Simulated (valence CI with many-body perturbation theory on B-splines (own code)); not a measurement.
**Cf16+: calculated level list**

Method: configuration interaction combined with many-body perturbation theory (CI+MBPT): four valence electrons over a frozen Dirac-Fock core [Xe] 4f14 5d10, a basis of 7 s, 7 p, 7 d, 7 f, 4 g, 2 h functions for each j, with the one-electron correlation potential Σ1, the two-electron term Σ2, the three-electron term Σ3, Breit, model QED; selected CI, second order for the rest, scaled by the run's own slope (own B-spline code, finite nucleus).

No measured levels were compared; by estimate terms of the open shell hold to a few per cent of their energy, and close levels can change places; configurations with another count of f electrons can be misplaced by thousands of cm⁻¹. Among the levels kept, up to 270 cm⁻¹ of a level comes from second order outside the variational space, and about a tenth of that is noise between levels of different J, which matters for small intervals.

Levels 1 to 45 of 217, with energies above the lowest level, (5f5/2 6s^2 6p1/2) J=3. "Leading %" is the weight of the configuration and term that name the level; weights of strongly mixed levels are sums over their largest components and can fall short. In the jj column 3d3/2^4 stands for four electrons in 3d with j = 3/2.

```csv
No.,Configuration,Term,J,E (eV),Leading %,Leading jj,g
1,5f6s²6p,³G,3,0.000,71,5f5/2 6s^2 6p1/2 (99 %),0.828
2,5f6s²6p,³F,2,0.601,36,5f5/2 6s^2 6p1/2 (72 %),0.844
3,6s²6p²,³P,0,0.906,63,6s^2 6p1/2^2 (89 %),
4,5f²6s²,³H,4,0.909,77,5f5/2^2 6s^2 (95 %),0.850
5,5f²6s²,³F,2,2.705,64,5f5/2^2 6s^2 (64 %),0.756
6,5f6s²6p,³G,4,2.811,24,5f7/2 6s^2 6p1/2 (57 %),1.048
7,5f6s²6p,³D,3,2.892,42,5f7/2 6s^2 6p1/2 (83 %),1.174
8,5f²6s²,³H,5,3.281,99,5f5/2 5f7/2 6s^2 (99 %),1.032
9,5f²6s²,³F,3,4.257,83,5f5/2 5f7/2 6s^2 (83 %),1.098
10,5f²6s²,³F,4,4.840,36,5f5/2 5f7/2 6s^2 (57 %),1.117
11,5f²6s²,³H,6,5.017,82,5f5/2 5f7/2 6s^2 (52 %),1.137
12,5f²6s²,¹D,2,5.894,43,5f5/2 5f7/2 6s^2 (84 %),1.161
13,5f²6s²,³P,0,5.915,83,5f5/2^2 6s^2 (75 %),
14,5f²6s²,³F,4,6.649,50,5f7/2^2 6s^2 (96 %),1.121
15,5f²6s²,³P,1,6.726,99,5f5/2 5f7/2 6s^2 (99 %),1.500
16,5f²6s²,¹I,6,7.339,82,5f7/2^2 6s^2 (52 %),1.027
17,5f²6s²,³P,2,8.708,56,5f7/2^2 6s^2 (93 %),1.271
18,5f²6s²,¹S,0,13.169,86,5f7/2^2 6s^2 (83 %),
19,5f²6s6p,⁵I°,4,26.107,59,5f5/2^2 6s 6p1/2 (92 %),0.701
20,5f6s²6p,³F,3,26.150,42,5f5/2 6s^2 6p3/2 (98 %),0.976
21,5f6s²6p,³F,2,26.603,35,5f5/2 6s^2 6p3/2 (64 %),0.966
22,6s²6p²,³P,1,26.649,98,6s^2 6p1/2 6p3/2 (98 %),1.494
23,5f²6s6p,⁵G°,2,27.108,42,5f5/2^2 6s 6p1/2 (70 %),0.572
24,5f6s²6p,³G,4,27.430,55,5f5/2 6s^2 6p3/2 (82 %),1.095
25,5f²6s6p,⁵I°,5,27.938,48,5f5/2^2 6s 6p1/2 (61 %),0.950
26,5f6s²6p,³D,1,28.032,98,5f5/2 6s^2 6p3/2 (98 %),0.503
27,5f6s²6p,³D,2,28.142,35,6s^2 6p1/2 6p3/2 (54 %),1.124
28,5f³6s,⁵I°,4,28.308,73,5f5/2^3 6s (77 %),0.677
29,5f²6s6p,⁵G°,3,28.504,24,5f5/2 6s 6p1/2^2 (39 %),1.033
30,5f6s6p²,⁵G°,2,28.737,14,5f5/2 6s 6p1/2^2 (36 %),0.917
31,5f²6s6p,⁵F°,1,28.943,27,5f5/2^2 6s 6p1/2 (55 %),0.381
32,5f²6s6p,⁵H°,3,29.033,45,5f5/2^2 6s 6p1/2 (89 %),0.676
33,5f³6s,⁵I°,5,29.230,62,5f5/2^3 6s (56 %),0.946
34,5f6s²6p,³D,3,29.281,46,5f7/2 6s^2 6p3/2 (98 %),1.168
35,5f²6s6p,⁵G°,3,29.326,26,5f5/2 5f7/2 6s 6p1/2 (69 %),1.102
36,5f²6s6p,³G°,4,29.378,25,5f5/2^2 6s 6p1/2 (76 %),0.992
37,5f6s²6p,³G,5,29.486,99,5f7/2 6s^2 6p3/2 (99 %),1.199
38,5f²6s6p,³G°,5,29.556,20,5f5/2 5f7/2 6s 6p1/2 (70 %),1.086
39,5f²6s6p,³G°,4,29.567,19,5f5/2 5f7/2 6s 6p1/2 (81 %),1.117
40,5f²6s6p,⁵G°,2,29.598,23,5f5/2^2 6s 6p1/2 (41 %),0.846
41,5f6s²6p,¹G,4,29.710,54,5f7/2 6s^2 6p3/2 (82 %),1.112
42,5f²6s6p,⁵I°,6,30.191,29,5f5/2 5f7/2 6s 6p1/2 (58 %),1.093
43,5f³6s,⁵I°,6,30.670,51,5f5/2^2 5f7/2 6s (51 %),1.117
44,5f³6s,⁵S°,2,30.705,20,5f5/2 5f7/2 6s 6p1/2 (55 %),1.456
45,5f²6s6p,⁵D°,3,30.860,14,5f5/2^2 6s 6p1/2 (42 %),1.163
```

Where two levels of one J and parity lie close, their mixing, g and order are uncertain.

The ionisation energy to 5f6s² ²F°5/2 of the next ion comes out as 301.1 eV (NIST: 310 ± 15 eV (theoretical)). All 217 levels together are meant to be complete up to 58.286 eV.

Run time: the calculation behind this took 5.9 min of wall time on one thread of Intel Xeon at 2.3 GHz. The host was shared with other jobs, which can slow a run.
